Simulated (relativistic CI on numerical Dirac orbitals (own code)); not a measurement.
## Energy levels of Fl36+

Computed by Dirac-Coulomb-Breit CI, KLI orbitals optimised for each configuration, model QED (radiative potential, 1s self-energy scaled to tabulated hydrogen-like ionisation energies up to Z = 110 and extrapolated), unscaled Slater integrals (own radial code, finite nucleus).

CI space (outside the closed core [Kr] 4d10 4f14): 5s²5p⁶5d¹⁰, 5s²5p⁶5d⁹5f, 5s²5p⁶5d⁹6s, 5s²5p⁶5d⁹5g, 5s²5p⁵5d¹⁰5f, 5s²5p⁶5d⁹6p, 5s²5p⁵5d¹⁰5g, 5s5p⁶5d¹⁰5f, 5s²5p⁶5d⁹6d, 5s²5p⁵5d¹⁰6s, 5s5p⁶5d¹⁰5g, 5s²5p⁶5d⁹6f, 5s²5p⁶5d⁹7s, 5s²5p⁵5d¹⁰6p, 5s²5p⁶5d⁹7p, 5s²5p⁶5d⁹6g, 5p⁶5d¹⁰5f², 5p⁶5d⁹5f³, 5p⁶5d⁹5f²6s, 5p⁶5d⁹5f²5g, 5p⁵5d¹⁰5f³, 5p⁶5d⁹5f²6p, 5p⁵5d¹⁰5f²5g. Double excitations out of closed p, d and f shells are left out; levels of such configurations are missing from the list, as are those of other unlisted configurations, and high levels can miss mixing partners. These lack a partner that the ground configuration has and come out too high: 5s²5p⁶5d⁹6d, 5s²5p⁵5d¹⁰6s, 5s²5p⁶5d⁹6f, 5s²5p⁶5d⁹7s, 5s²5p⁵5d¹⁰6p.

```tsv
No.	Configuration	Term	J	E (eV)	%	Landé g	jj configuration (%)
1	5s²5p⁶5d¹⁰	¹S	0	0.000	100		closed (100)
2	5s²5p⁶5d⁹5f	³P°	0	205.547	100		5d5/2^5 5f5/2 (100)
3	5s²5p⁶5d⁹5f	³P°	1	208.471	73	1.226	5d5/2^5 5f5/2 (93)
4	5s²5p⁶5d⁹5f	³H°	5	211.713	55	1.023	5d5/2^5 5f5/2 (100)
5	5s²5p⁶5d⁹5f	³D°	2	212.311	53	1.091	5d5/2^5 5f5/2 (97)
6	5s²5p⁶5d⁹5f	³F°	3	214.659	57	1.065	5d5/2^5 5f5/2 (97)
7	5s²5p⁶5d⁹5f	³G°	4	215.139	50	1.025	5d5/2^5 5f5/2 (99)
8	5s²5p⁶5d⁹5f	³H°	6	220.416	100	1.163	5d5/2^5 5f7/2 (100)
9	5s²5p⁶5d⁹5f	¹D°	2	221.522	51	1.105	5d5/2^5 5f7/2 (97)
10	5s²5p⁶5d⁹5f	³F°	4	224.762	65	1.154	5d5/2^5 5f7/2 (100)
11	5s²5p⁶5d⁹5f	³G°	5	226.366	81	1.159	5d5/2^5 5f7/2 (100)
12	5s²5p⁶5d⁹5f	³D°	3	227.352	45	1.122	5d5/2^5 5f7/2 (96)
13	5s²5p⁶5d⁹5f	³D°	1	234.867	66	0.790	5d5/2^5 5f7/2 (64)
14	5s²5p⁶5d⁹5f	³H°	4	252.001	82	0.834	5d3/2^3 5d5/2^6 5f5/2 (99)
15	5s²5p⁶5d⁹6s	³D	3	252.059	100	1.330	5d5/2^5 6s (100)
16	5s²5p⁶5d⁹6s	¹D	2	253.641	57	1.068	5d5/2^5 6s (100)
17	5s²5p⁶5d⁹5f	³F°	2	253.809	48	0.888	5d3/2^3 5d5/2^6 5f5/2 (97)
18	5s²5p⁶5d⁹5f	³G°	3	258.356	70	0.827	5d3/2^3 5d5/2^6 5f5/2 (98)
19	5s²5p⁶5d⁹5f	³D°	2	261.346	44	1.235	5d3/2^3 5d5/2^6 5f7/2 (97)
20	5s²5p⁶5d⁹5f	³H°	5	264.074	44	1.040	5d3/2^3 5d5/2^6 5f7/2 (100)
21	5s²5p⁶5d⁹5f	³F°	3	266.522	38	1.138	5d3/2^3 5d5/2^6 5f7/2 (98)
22	5s²5p⁶5d⁹5f	³G°	4	267.173	47	1.071	5d3/2^3 5d5/2^6 5f7/2 (99)
23	5s²5p⁶5d⁹5f	¹P°	1	289.824	90	0.973	5d3/2^3 5d5/2^6 5f5/2 (69)
24	5s²5p⁶5d⁹6s	³D	1	293.482	100	0.494	5d3/2^3 5d5/2^6 6s (100)
25	5s²5p⁶5d⁹6s	³D	2	294.566	57	1.090	5d3/2^3 5d5/2^6 6s (100)
26	5s²5p⁶5d⁹6p	³P°	2	307.795	50	1.295	5d5/2^5 6p1/2 (100)
27	5s²5p⁶5d⁹6p	³F°	3	308.891	45	1.105	5d5/2^5 6p1/2 (100)
28	5s²5p⁶5d⁹6p	³F°	2	349.549	76	0.759	5d3/2^3 5d5/2^6 6p1/2 (100)
29	5s²5p⁶5d⁹6p	³D°	1	352.646	49	0.842	5d3/2^3 5d5/2^6 6p1/2 (99)
30	5s²5p⁶5d⁹6p	³F°	4	416.615	100	1.247	5d5/2^5 6p3/2 (100)
31	5s²5p⁶5d⁹6p	¹D°	2	417.316	47	1.206	5d5/2^5 6p3/2 (99)
32	5s²5p⁶5d⁹6p	¹P°	1	417.383	59	1.126	5d5/2^5 6p3/2 (99)
33	5s²5p⁶5d⁹6p	³D°	3	419.501	71	1.236	5d5/2^5 6p3/2 (100)
34	5s²5p⁵5d¹⁰5f	³D	1	425.106	60	0.497	5p3/2^3 5f5/2 (60)
35	5s²5p⁵5d¹⁰5f	³D	2	430.859	41	1.035	5p3/2^3 5f5/2 (49)
36	5s²5p⁵5d¹⁰5f	³F	3	437.741	38	1.089	5p3/2^3 5f5/2 (52)
37	5s²5p⁵5d¹⁰5f	³G	4	438.305	47	1.049	5p3/2^3 5f5/2 (79)
38	5s²5p⁵5d¹⁰5f	¹F	3	441.429	32	1.038	5d5/2^5 5g9/2 (45)
39	5s²5p⁵5d¹⁰5f	³G	5	443.756	59	1.184	5p3/2^3 5f7/2 (59)
40	5s²5p⁶5d⁹5g	³I	6	447.593	54	1.012	5d5/2^5 5g7/2 (100)
41	5s²5p⁶5d⁹5g	³I	7	447.834	100	1.140	5d5/2^5 5g9/2 (100)
42	5s²5p⁶5d⁹5g	³F	4	448.363	33	1.139	5d5/2^5 5g9/2 (50)
43	5s²5p⁶5d⁹5g	¹H	5	451.629	43	0.982	5d5/2^5 5g7/2 (92)
44	5s²5p⁶5d⁹5g	³H	6	453.360	82	1.135	5d5/2^5 5g9/2 (100)
45	5s²5p⁵5d¹⁰5f	³F	2	454.142	32	0.941	5p3/2^3 5f5/2 (40)
```

Energies count from the lowest computed level; ° marks odd parity. Filled j subshells are mostly left out of the jj labels.

The mean weight of the leading LS term, summed over parents, in these 45 levels is 62 %, and that of the leading jj configuration (from the same eigenvectors) 89 %, so jj coupling describes them better and the LS labels are nominal.

At this charge energies of transitions that change n are usually good to better than 1 %, and those within a shell (Δn = 0) to a few per cent.

LS names give the leading component of a level, which can be under half, so a name can repeat, a term be missing and a line seem to break the LS rules.

Time and hardware: the calculation behind this took 4.5 s (wall time) on one thread of Arm Neoverse V2. The host was shared with other jobs.
